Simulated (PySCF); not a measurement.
Job file and geometry (Å, from GFN2-xTB) of an NMR shielding run on SMILES C1(=O)C[As](CCOC)C1, C₆H₁₁AsO₂, GIAO PBE0/pcSseg-1 NMR shielding, non-relativistic, gas phase in PySCF 2.14.0, density-fitted response routines; density fitting, a coarse starting grid and PySCF grid level 2 are the driver's defaults:

```
$ OMP_NUM_THREADS=1 python probes_run.py task.json out

{"job": {"kind": "nmr", "xc": "PBE0", "basis": "pcSseg-1"}, "charge": 0, "multiplicity": 1}
C      3.570943     0.285561    -0.769085
O      2.377001     0.764472    -0.210549
C      1.409772    -0.238500    -0.024868
C      0.151660     0.388634     0.555458
As    -1.228491    -0.994470     0.900214
C     -2.111471    -0.991200    -0.903642
C     -2.657125     0.349810    -0.510425
O     -2.647445     1.360747    -1.163744
C     -2.815717     0.228857     0.977341
H      4.040113    -0.466778    -0.121560
H      3.397389    -0.161961    -1.756342
H      4.233381     1.142421    -0.870432
H      1.183163    -0.728786    -0.989456
H      1.794929    -1.018499     0.660603
H      0.410043     0.881648     1.496649
H     -0.227133     1.151306    -0.127214
H     -1.534224    -0.998936    -1.826653
H     -2.875218    -1.768493    -0.923398
H     -3.695011    -0.347147     1.264729
H     -2.781708     1.171992     1.519944
```

Task: Write the output of this run.

Result: 
```
coarse grid: 75968 points
cycle   1  E = -2620.3569806201  dE =  4.371e-01  |g| = 1.171e+00  |ddm| = 4.102e+00
cycle   2  E = -2619.7123324841  dE =  6.446e-01  |g| = 2.073e+00  |ddm| = 3.259e+00
cycle   3  E = -2620.5191850531  dE = -8.069e-01  |g| = 4.111e-01  |ddm| = 2.805e+00
cycle   4  E = -2620.5493193113  dE = -3.013e-02  |g| = 1.438e-01  |ddm| = 4.213e-01
cycle   5  E = -2620.5526762880  dE = -3.357e-03  |g| = 4.658e-02  |ddm| = 1.404e-01
cycle   6  E = -2620.5531541021  dE = -4.778e-04  |g| = 1.040e-02  |ddm| = 4.968e-02
cycle   7  E = -2620.5531762286  dE = -2.213e-05  |g| = 3.119e-03  |ddm| = 9.407e-03
cycle   8  E = -2620.5531784237  dE = -2.195e-06  |g| = 8.162e-04  |ddm| = 3.919e-03
final grid: 161832 points
cycle   9  E = -2620.5533159875  dE =  8.240e-08  |g| = 1.388e-03  |ddm| = 4.070e-03
cycle  10  E = -2620.5533149033  dE =  1.084e-06  |g| = 2.709e-03  |ddm| = 3.511e-03
cycle  11  E = -2620.5533164017  dE = -1.498e-06  |g| = 2.484e-04  |ddm| = 2.334e-03
cycle  12  E = -2620.5533164153  dE = -1.353e-08  |g| = 2.509e-05  |ddm| = 2.008e-04
cycle  13  E = -2620.5533164154  dE = -1.187e-10  |g| = 8.113e-06  |ddm| = 3.606e-05
converged SCF energy = -2620.5533164154

GIAO shielding tensors (ppm)
atom      isotropic    diamagn.    paramagn.     s11        s22        s33       span
  0 C      125.634     242.046    -116.412     94.985     97.912    184.005     89.020
  1 O      302.995     397.269     -94.274    274.233    309.770    324.983     50.750
  2 C      112.615     247.645    -135.030     76.692     94.355    166.796     90.104
  3 C      156.007     249.199     -93.192    129.430    158.497    180.095     50.665
  4 As    1591.202    2875.237   -1284.035   1254.307   1539.015   1980.284    725.977
  5 C      132.015     252.820    -120.805     81.729    144.046    170.269     88.541
  6 C       -0.498     250.452    -250.950    -98.309      0.124     96.692    195.001
  7 O     -208.243     399.501    -607.744   -574.776   -342.822    292.869    867.644
  8 C      131.761     257.242    -125.481     78.540    144.874    171.869     93.329
  9 H       28.360      27.513       0.847     24.614     25.862     34.604      9.990
 10 H       28.374      28.303       0.070     24.579     26.095     34.447      9.868
 11 H       27.775      27.001       0.774     23.669     25.065     34.590     10.921
 12 H       28.561      33.365      -4.804     23.722     29.671     32.289      8.567
 13 H       28.048      32.172      -4.124     23.032     30.085     31.027      7.995
 14 H       29.986      31.976      -1.990     24.714     29.000     36.245     11.531
 15 H       29.906      32.734      -2.828     24.208     31.187     34.323     10.115
 16 H       28.879      31.327      -2.448     23.692     27.265     35.680     11.989
 17 H       28.522      31.087      -2.565     24.713     25.249     35.606     10.893
 18 H       28.412      31.307      -2.896     24.638     24.974     35.623     10.985
 19 H       28.819      31.060      -2.241     23.776     26.464     36.218     12.442
```

Relativistic effects, spin–orbit coupling among them, are left out; they matter for As and for the light atoms bonded to it.

Size and cost of the density-fitted run: 232 basis functions, 110 s wall time on 1 thread of an Arm Neoverse N1, shared host; peak memory 1 GiB.
